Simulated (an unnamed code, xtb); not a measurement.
One start relaxed at several levels (xtb for GFN2-xTB, else the unnamed code in def2-TZVP with def2 ECPs; correlated levels with the program's default frozen cores; the unnamed code runs restricted): GeI2, start shape: bent 90.

```xyz
3

Ge    -0.3852    -0.8165    -0.8594
I      0.0939     1.7837    -0.8328
I      0.2913    -0.9672     1.6922
```
Charge 0, spin multiplicity 1.

MP2 started from a stationary point reached with PBE0/def2-TZVP with def2 ECPs. Bonds are judged by distance (1.2 times the sum of covalent radii, 1.32 for bridging hydrogen, 1.5 where pieces are held stiffly; atoms across a flat four-ring of two O, N, S or halogen bridges, and doubly bridged s-block atoms, are not joined).

```tsv
level	first stationary point	lowering from it (kcal/mol)	final structure	point group	Ge–I bonds (Å)	lowest mode (cm⁻¹)	rough cost (core-s, shared machine)
GFN2-xTB	minimum	0.0	same bonds, bent, 103°	C2v	2.570	76	-
PBE	minimum	0.0	same bonds, bent, 103°	C2v	2.581	69	40
PBE0	minimum	0.0	same bonds, bent, 102°	C2v	2.554	74	90
MP2	minimum	0.0	same bonds, bent, 102°	C2v	2.527	78	200 (from a pre-relaxed start)
```
